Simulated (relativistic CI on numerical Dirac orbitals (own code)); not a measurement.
Computed by Dirac-Coulomb-Breit CI, KLI orbitals optimised for each configuration, model QED, unscaled Slater integrals (own radial code, finite nucleus).

The strongest absorption lines from the ground level of an ion, among the configurations computed and to levels below about 712 eV (vacuum wavelength in nm, gf): 1.7967 (2.3), 1.8709 (2.6), 3.0419 (5.4), 3.0474 (0.36), 3.1961 (2.5), 3.4333 (1.1), 3.5466 (0.51), 3.6178 (0.64).

**Question.** Which ion is it?
A. Fr49+
B. Bk57+
C. Bk61+
D. Bk59+

**Answer.** D. Bk59+ has 38 electrons and the ground level 4s2.4p6.4d2 3F_2; the strongest line goes to 4s2.4p6.4d.4f 3G°_3. The pattern of lines fixes the number of electrons, and along that sequence the line energies rise steadily with the charge (about as its square where n changes within one kind of shell, about linearly where n is kept but much faster in heavy ions where fine structure, which grows about as Z⁴, sets the gap, and irregularly where shells cross), which fixes Z. Configurations outside the model, such as inner-shell arrays, can give stronger lines. At this charge energies of transitions that change n are usually good to better than 1 %, and those within a shell (Δn = 0) to a few per cent.

LS names give the leading component of a level, which can be under half, so a name can repeat, a term be missing and a line seem to break the LS rules.

Cost: the run behind this took 2.1 s of wall time on one thread of Arm Neoverse N1. The host was shared with other jobs.
